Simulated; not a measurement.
Species: Ac70+. Configuration: [Ar] 3d1 (the NIST ground configuration).

Method: scalar-relativistic Kohn-Sham, LB94 model potential, spin-polarised, spherical densities, finite nucleus; open shells are filled with parallel spins first (spin-orbit coupling, left out, can overturn this in heavy ions); Fermi nuclear charge, rms radius 5.6697 fm; computed with a radial shooting solver on a logarithmic mesh with Libxc functionals.

Energy parts (eV):
kinetic: 653513.47
electron-nucleus: -1246198.36
Hartree: 54627.03
(The LB94 potential has no energy functional, so no total or exchange-correlation energy is given.)

Orbitals (lengths in bohr, moments of r in powers of bohr):
orbital,occ.,eigenvalue (eV),<r>
1s down,1,-113113.0,0.01431
1s up,1,-113112.8,0.01431
2s down,1,-25502.95,0.05970
2s up,1,-25502.68,0.05971
2p down,3,-22356.65,0.05502
2p up,3,-22356.32,0.05503
3s up,1,-9946.221,0.1472
3s down,1,-9936.683,0.1472
3p up,3,-9043.584,0.1481
3p down,3,-9034.283,0.1482
3d up,1,-8364.906,0.1319
3d down,0,-8356.085,0.1319

The highest occupied level is 3d up at -8364.9 eV. The density falls to 0.001 e/bohr^3 at r = 0.48 bohr. The spin density at the nucleus is 12.87 e/bohr^3 (1s 10.55, 2s -89.96, 3s 92.28). Summed over all electrons, <r^2> = 0.2532 bohr^2, which gives a Langevin (diamagnetic) susceptibility term of -0.201 x 10^-6 cm^3/mol. Spin moment in Bohr magnetons: 1. The electron density at the nucleus is 5.292e+06 e/bohr^3 (large components only).

The run behind this took 0.13 s of wall time on one thread (processor not recorded).
